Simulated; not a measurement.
Kinetic energies: the exact non-interacting value of the Kohn-Sham orbitals and orbital-free approximations, as 100 (|E| - |E exact|)/|E exact|, negative where the magnitude is too small. Species: C3+ [He] 2s1; Cn [Rn] 5f14 6d10 7s2. Calculated with a radial shooting solver on a logarithmic mesh with Libxc functionals: non-relativistic Kohn-Sham, exchange-only PBE, spin-polarised, spherical densities, point nucleus. Every spin shell is full or empty, so the densities are truly spherical. Functionals are evaluated on that one density, not self-consistently.

| functional | C3+ | Cn |
|---|---|---|
| exact (hartree) | 34.6737 | 40935.6 |
| Thomas-Fermi | -9.96 | -4.13 |
| von Weizsacker | -5.50 | -68.40 |
| TF + vW/9 | +0.54 | -0.62 |
| TF + vW/5 | +8.94 | +2.19 |
| LC94 | +0.35 | +0.04 |
| revAPBEK | +1.13 | +0.17 |
| Perdew 92 | +0.56 | -0.61 |
| Thakkar | +0.56 | -0.86 |
| Pearson | -3.96 | -0.74 |
| LKT | +55.84 | +14.03 |
| DePristo-Kress | -0.12 | -0.20 |
| Ernzerhof | +3.32 | -0.45 |

Cost: of two timed runs behind this, the shorter took 0.12 s of wall time and the longer 0.52 s, on one thread (processor not recorded).
